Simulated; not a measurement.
Gas-phase electronic energies from the program, PBE0-D4/def2-TZVP geometries. CCSD(T)/CBS is the MP2 limit (def2-TZVPP, def2-QZVPP) plus CCSD(T) − MP2 in def2-TZVPP, frozen cores. This one scheme is used for every species. Functionals use def2-TZVPP. B3LYP here is the variant with VWN-RPA as its local correlation; programs differ in this. For Se outer-core shells are correlated without core-valence functions, which leaves a few kJ/mol of doubt a bond. Scalar relativity is left out up to krypton. One conformer a species, not always the lowest. Close contacts that the SMILES don't draw, and that count in the energies: Se···Al 2.75 Å in `[AlH2][BH]C[SeH]`.

Reaction (substitution at a C–O bond): `OC[BH][AlH2]` + H₂Se → `[AlH2][BH]C[SeH]` + H₂O

| level | ΔE (kJ/mol) | difference from CCSD(T)/CBS |
| --- | --- | --- |
| PBE-D4 | -78.2 | 6.0 |
| PBE0-D4 | -78.9 | 5.3 |
| B3LYP-D4 | -67.0 | 17.2 |
| ωB97X-V | -68.3 | 15.9 |
| B2PLYP | -67.2 | 17.0 |
| PBE | -71.1 | 13.1 |
| B3LYP | -55.0 | 29.2 |
| HF/def2-TZVPP | -43.6 | 40.6 |
| MP2/def2-TZVPP | -90.8 | -6.6 |
| HF/def2-QZVPP | -43.1 | 41.1 |
| CCSD(T)/CBS | -84.2 | 0 |

Largest T1 diagnostic among the species: 0.011.

The D4 term adds −12.0 kJ/mol with B3LYP and −6.2 kJ/mol with PBE0; it sums over pairs of atoms, weighted by their polarisabilities, and B3LYP, whose exchange is more repulsive, gets the larger term. In def2-TZVPP, CCSD(T) changes the Hartree–Fock value by −36.5 kJ/mol (the triples alone add −6.0 kJ/mol) and MP2 changes it by −47.2 kJ/mol.

CCSD(T)/CBS has its own doubt, a few kJ/mol and more with outer-core shells, so smaller differences from it don't rank the levels.

Wall-clock times of runs on species here (3 to 10 atoms): PBE-D4/def2-TZVPP single point (4 runs), 0.25 to 3.2 s each on 2 to 4 threads; CCSD(T)/def2-QZVPP single point (2 runs), 1.4 to 7.5 s each on 2 threads; wB97X-V/def2-TZVPP single point (4 runs), 0.5 to 10 s each on 2 to 4 threads; CCSD(T)/def2-TZVPP single point (4 runs), 0.3 s to 1.9 min each on 2 to 4 threads. They ran on AMD EPYC 7R13 or Arm Neoverse V2 (where recorded). Some hosts were shared with other jobs. The program was a development build.
